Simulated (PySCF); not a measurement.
B(F)(Cl)2(NH3) (BCl₂FH₃N), SMILES FB(Cl)Cl.N (of its parts, which are bonded in the computed structure), neutral, multiplicity 1. Atoms are numbered in the order given.

```xyz
8

B      0.2177     0.2330     0.0000
F      1.4152     0.8817     0.0000
Cl    -0.1160    -0.7093     1.5518
Cl    -0.1160    -0.7093    -1.5518
N     -0.9149     1.4258     0.0000
H     -1.8530     1.0174     0.0000
H     -0.8124     2.0090     0.8365
H     -0.8124     2.0090    -0.8365
```

Coordinates come from a B3LYP-D3(BJ)/def2-SVP optimisation. The structure was generated by enumeration; whether it is a known compound was not checked.

Computed with PBE/def2-TZVP run with PySCF.

Gas-phase values at a fixed geometry.

```yaml
total_energy: -1101.35376 hartree
point_group: Cs
highest_occupied_level: -6.73 eV
lowest_empty_level: -1.13 eV
orbital_gap: 5.61 eV
dipole_moment: 1.277 e·Å
quadrupole, principal values (traceless, Buckingham form, about the centre of nuclear charge): -7.56, -6.04, 13.59 D·Å
mean_static_polarisability: 50.7 bohr³ (7.51 Å³)
polarisability_principal_values: 43.3, 50.7, 58.0 bohr³
```
